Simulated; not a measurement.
The numbers below are computed, except where a source is named.
Species: Pm III. Configuration: [Kr] 4d10 4f5 5s2 5p5.5 5d0.5 (fractional occupations, a model configuration). Level of theory: Dirac Kohn-Sham, SOGGA, spin-unpolarised, spherical densities, finite nucleus; open shells fill j = l - 1/2 first; Fermi nuclear charge, rms radius 4.962 fm (a radial shooting solver on a logarithmic mesh with Libxc functionals).

Spin-orbit splittings of the eigenvalues, e(l+1/2) - e(l-1/2), with zeta = 2 splitting/(2l+1) and mean radii in bohr:

2p: occ. 6; splitting (eV) 559.9; zeta (eV) 373.3; <r> j=l-1/2 0.08246; <r> j=l+1/2 0.08898
3p: occ. 6; splitting (eV) 112.6; zeta (eV) 75.04; <r> j=l-1/2 0.2499; <r> j=l+1/2 0.2625
3d: occ. 10; splitting (eV) 24.40; zeta (eV) 9.762; <r> j=l-1/2 0.2339; <r> j=l+1/2 0.2379
4p: occ. 6; splitting (eV) 24.59; zeta (eV) 16.39; <r> j=l-1/2 0.6084; <r> j=l+1/2 0.6371
4d: occ. 10; splitting (eV) 4.366; zeta (eV) 1.747; <r> j=l-1/2 0.6831; <r> j=l+1/2 0.6933
4f: occ. 5; splitting (eV) 0.4767; zeta (eV) 0.1362; <r> j=l-1/2 1.018; <r> j=l+1/2 1.033
5p: occ. 5.5; splitting (eV) 3.360; zeta (eV) 2.240; <r> j=l-1/2 1.611; <r> j=l+1/2 1.698
5d: occ. 0.5; splitting (eV) 0.2823; zeta (eV) 0.1129; <r> j=l-1/2 2.501; <r> j=l+1/2 2.545

The run behind this needed 0.17 s (wall time) on one thread (processor not recorded).
